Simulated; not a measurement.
Polarisability of the seaborgium ion Sg3+, [Rn] 5f14 6d3, at imaginary frequency. Calculated with a radial shooting solver on a logarithmic mesh with Libxc functionals: scalar-relativistic Kohn-Sham, LDA (Slater exchange, Perdew-Wang correlation), spin-polarised, spherical densities, finite nucleus; open shells are filled with parallel spins first (spin-orbit coupling, left out, can overturn this in heavy ions); Fermi nuclear charge, rms radius 5.97 fm (estimated from 0.836 A^(1/3) + 0.57 fm). Response by self-consistent Sternheimer equations with the Hartree and adiabatic LDA kernel, the relativistic mass of each level held fixed and spin-orbit coupling left out.

| w (hartree) | alpha1(iw) (bohr^3) |
|---|---|
| 0.00266 | 10.72 |
| 0.0143 | 10.71 |
| 0.0360 | 10.67 |
| 0.0697 | 10.54 |
| 0.118 | 10.24 |
| 0.186 | 9.668 |
| 0.280 | 8.766 |
| 0.413 | 7.587 |
| 0.605 | 6.252 |
| 0.892 | 4.864 |
| 1.35 | 3.506 |
| 2.12 | 2.265 |
| 3.59 | 1.244 |
| 6.94 | 0.5165 |
| 17.5 | 0.1210 |

Static values: alpha1 = 10.72 bohr^3 (1.588 angstrom^3; uncoupled 16.70). C6 = 72.62, triple-dipole C9 = 501.6 atomic units. One-pole (London) frequency 4 C6 / (3 alpha1^2) = 0.843 hartree, against 1.113 for minus the highest occupied eigenvalue.

The calculation behind this took 3.3 s of wall time on one thread (processor not recorded).
